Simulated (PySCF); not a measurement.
# ³¹P chemical shifts

[PySCF 2.14.0 with density-fitted response routines: GFN2-xTB geometry; shielding tensors at PBE0/pcSseg-1 (GIAO); averaged over atoms made equivalent by symmetry, fast rotation or ring inversion; no relativistic terms; no solvent; one conformer]

Shieldings were converted by a linear fit to measured shifts: ³¹P (scatter 18.1 ppm rms vs H3PO4, solution or neat liquid). A few per cent of atoms miss by over 2 rms, more outside the fitted compound classes.

**Question.** Give the ³¹P shifts of `FC1=CCC[P@H]1=S`.

**Answer.** 
| compound | environment | δ (ppm) |
| --- | --- | --- |
| FC1=CCC[P@H]1=S | phosphorus bonded to 2 C, S, H, in a 5-membered ring | -0.7 |

**Question.** Order these by ³¹P shift, lowest first.
A. [SiH3]P([SiH3])[SiH3]
B. Clc1cpcs1
C. FC1=CC[P@@H](=S)C1
D. CCC[Si](P)(P)Cl

**Answer.** A (-303.8 ppm, phosphorus bonded to 3 Si), D (-186.9 ppm, phosphorus bonded to Si, 2 H), C (12.0 ppm, phosphorus bonded to 2 C, S, H, in a 5-membered ring), B (198.6 ppm, phosphorus bonded to 2 C, in a 5-membered ring).

Timing: 5 timed runs behind this (PBE0/pcSseg-1 NMR shielding; inputs of 8 to 18 atoms) took 13 to 72 s of wall time each (median 36 s), on one thread of Arm Neoverse V2 (where recorded). Some hosts were shared with other jobs, which can slow a run.
